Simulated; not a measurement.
Species: U4+. Configuration: [Rn] 5f2 (the NIST ground configuration). All-electron calculation, non-relativistic Kohn-Sham, BLYP, spin-unpolarised, spherical densities, point nucleus; relativity is left out, which matters for an element this heavy. Program: a radial shooting solver on a logarithmic mesh with Libxc functionals.

Radial electron density D(r) = 4 pi r^2 rho(r):

r (bohr)  D(r) (e/bohr)
0.001515          12.26
0.001763          15.88
0.002036          20.14
0.002352          25.35
0.002738          32.00
0.003162          39.49
0.003681          48.67
0.004251          58.49
0.004909          69.18
0.005715          81.00
0.0066            92.08
0.007623          102.3
0.008874          111.1
0.01025           116.8
0.01184           119.3
0.01378           118.6
0.01591           115.7
0.01838           112.2
0.02139           110.8
0.02471           114.1
0.02853           123.2
0.03322           138.4
0.03836           154.5
0.04431           167.0
0.05158           171.2
0.05957           165.5
0.06935           154.1
0.08009           146.5
0.09249           148.3
0.1077            158.7
0.1244            166.1
0.1436            160.0
0.1672            138.2
0.1931            116.1
0.223             107.7
0.2596            115.5
0.2998            123.1
0.3462            114.4
0.4031            87.06
0.4655            58.95
0.5376            42.52
0.6259            38.34
0.7228            37.39
0.8347            32.30
0.9718            23.33
1.122             15.92
1.307             11.56
1.509             9.511
1.743             7.623
2.029             5.144
2.343             2.876
2.706             1.279
3.15             0.4156
3.638            0.1079
4.201           0.02023
4.891          0.002301
5.648         0.0001917

D(r) has 4 maxima, at r = 0.0123, 0.0508, 0.126, 0.302 bohr, and minima at 0.0209, 0.0840, 0.221 bohr, inside which lie 1.90, 11.44, 30.80 electrons.

Time and hardware: the calculation behind this took 0.15 s on one thread (processor not recorded).
